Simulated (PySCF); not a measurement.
All of these have the formula C7H14GeO. Method: TDDFT B3LYP/def2-SVPD, vertical, gas phase, core orbitals frozen in the response (PySCF). Geometries: PBE0-D3(BJ)/def2-SVP; one conformer of each isolated species. Triplets are in the Tamm–Dancoff approximation. Relativistic effects are left out although some hold elements past zinc.

A. `C[C@H]1C[C@]2(C[C@@H]2[O][GeH3])C1`
B. `CC[C@@H]1C=C[C@H](OC)[GeH2]1`
C. `[GeH3][O][C@H]1CCCC12CC2`
D. `[GeH3][O][C@@H]1CC[C@@H]2C[C@@H]2C1`

Lowest singlet levels (six at most, fewer where fewer were computed) with oscillator strengths:

1. 6.14 eV (f 0.008); 6.41 eV (f 0.008); 6.83 eV (f 0.025); 6.89 eV (f 0.027); 7.00 eV (f 0.006); 7.10 eV (f 0.000); T1 5.86 eV
2. 5.56 eV (f 0.012); 6.01 eV (f 0.008); 6.15 eV (f 0.037); 6.45 eV (f 0.001); 6.62 eV (f 0.058); 6.64 eV (f 0.070); T1 4.34 eV
3. 6.25 eV (f 0.004); 6.55 eV (f 0.016); 6.87 eV (f 0.019); 7.08 eV (f 0.026); 7.10 eV (f 0.023); 7.19 eV (f 0.011); T1 5.95 eV
4. 5.87 eV (f 0.011); 6.19 eV (f 0.001); 6.25 eV (f 0.074); 6.53 eV (f 0.028); 6.88 eV (f 0.014); 7.08 eV (f 0.008); T1 5.64 eV

Question: Which spectrum belongs to which structure?

Answer: 1 = D, 2 = B, 3 = C, 4 = A.
- A: S1 at 5.87 eV, HOMO→LUMO (92%); Löwdin shares by element: HOMO carbon 48% or more, oxygen 26% (atoms not listed hold the other 26%); LUMO germanium 40%, hydrogen 23% or more, oxygen 13% (atoms not listed hold the other 23%); HOMO -6.89 and LUMO -0.12 eV.
- B: S1 at 5.56 eV, HOMO→LUMO (94%); Löwdin shares by element: HOMO oxygen 35%, carbon 23% or more, germanium 12% (atoms not listed hold the other 31%); LUMO carbon 74% or more (atoms not listed hold the other 26%); HOMO -6.58 and LUMO -0.07 eV.
- C: S1 at 6.25 eV, HOMO→LUMO (86%); Löwdin shares by element: HOMO oxygen 42%, carbon 30% or more (atoms not listed hold the other 28%); LUMO germanium 38%, hydrogen 25% or more, oxygen 12% (atoms not listed hold the other 25%); HOMO -7.27 and LUMO -0.03 eV.
- D: S1 at 6.14 eV, HOMO→LUMO (83%); Löwdin shares by element: HOMO carbon 32% or more, oxygen 28% (atoms not listed hold the other 40%); LUMO germanium 42%, hydrogen 25% or more, oxygen 13% (atoms not listed hold the other 21%); HOMO -7.12 and LUMO -0.03 eV.
C and D have S1 within 0.11 eV of each other; their strongest listed levels stand at 7.08 eV (f 0.026) and 6.89 eV (f 0.027).

Run times: 4 timed runs behind this (TDDFT B3LYP/def2-SVPD; inputs of 23 atoms) took 7.6 to 13 min of wall time each, on one thread of Arm Neoverse N1 or Arm Neoverse V2. The hosts were shared with other jobs, which can slow a run.
